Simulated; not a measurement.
CH4ClNSi (`Cl[SiH]1CN1`), relaxed with RKS PBE-D4/def2-SVP in the Gaussian-basis code of the program from a rough embedded geometry. The force threshold is 0.03 eV/Å; the program also tests the step.

Total charge 0; spin multiplicity 1.

Start:

```xyz
8

Cl    1.495    0.596    1.740
Si    0.740   -0.534    0.298
C    -0.981   -0.152   -0.115
N     0.013    0.518   -0.841
H     1.707   -1.299   -0.547
H    -1.521   -0.929   -0.708
H    -1.612    0.337    0.594
H     0.159    1.464   -0.422
```

**Question.** How much energy does the relaxation release, and in how many steps? (Best estimate.)

**Answer.** The calculation gave: 18.39 kcal/mol, in 10 steps, 1 of them rejected.

**Question.** Which bonds change most? (Best estimate.)

**Answer.** The calculation gave: C3–N4 from 1.402 to 1.502 Å; Cl1–Si2 from 1.981 to 2.081 Å; Si2–C3 from 1.811 to 1.854 Å; C3–H7 from 1.068 to 1.111 Å.

**Question.** Give the relaxed structure. (Best estimate.)

**Answer.** The calculation gave: 
```xyz
8

Cl    1.602    0.275    2.019
Si    0.849   -0.396    0.199
C    -0.972   -0.202   -0.095
N    -0.004    0.652   -0.864
H     1.799   -1.391   -0.372
H    -1.599   -0.879   -0.708
H    -1.543    0.275    0.729
H    -0.132    1.666   -0.909
```
